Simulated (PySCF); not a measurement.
## Polarisability and C₆ of Rf⁹⁵⁺ (rutherfordium, charge +95)

[He] 2s2 2p5, 2P determinant. Calculation: PySCF 2.14, in an even-tempered Gaussian basis (17 s from 91 bohr⁻², ratio 2.2; 10 p from 120 bohr⁻², ratio 2.2; 5 d from 450 bohr⁻², ratio 2.4; 5 f from 670 bohr⁻², ratio 2.4; 4 g from 1000 bohr⁻², ratio 2.4); the non-relativistic Hamiltonian (point nucleus). Coupled (time-dependent) response in atomic units; α is the mean over directions.

```json
{"method": "UHF", "mean α (bohr³)": "3.729e-05", "α xx, yy, zz": "9.478e-05, 8.538e-06, 8.538e-06", "C₆ (like pair)": "7.712e-08", "S(−4)": "7.069e-08"}
{"method": "PBE0", "mean α (bohr³)": "3.777e-05", "α xx, yy, zz": "9.621e-05, 8.555e-06, 8.555e-06", "C₆ (like pair)": "7.638e-08", "S(−4)": "8.086e-08"}
```

S(−4) is the Cauchy moment in α(ω) = α(0) + S(−4) ω² + …

Spin-orbit coupling is absent.

α(iu) at UHF:

| u (hartree) | α(iu) (bohr³) |
| --- | --- |
| 0 | 3.728e-05 |
| 7.00 | 3.419e-05 |
| 14.0 | 2.792e-05 |
| 28.0 | 1.828e-05 |
| 42.0 | 1.380e-05 |
| 56.0 | 1.168e-05 |
| 70.0 | 1.056e-05 |
| 105 | 9.306e-06 |
| 140 | 8.780e-06 |
| 210 | 8.230e-06 |
| 350 | 7.424e-06 |

A single London oscillator, α(iu) = α/(1 + u²/ω²), gives C₆ = (3/4) ω α². Matching the computed C₆ needs ω = 4 × 7.712e-08 / (3 × 3.729e-05²) = 73.9 hartree.

For an ion, C₆ is the dispersion term alone; charge-induced terms of lower order in 1/R come first.

The components differ because the open shell of this determinant is not spherical; for a pure term their mean is the scalar polarisability.

A non-relativistic calculation at this Z misses sizeable relativistic shifts. Spin-orbit coupling, absent here, splits the open shell strongly.
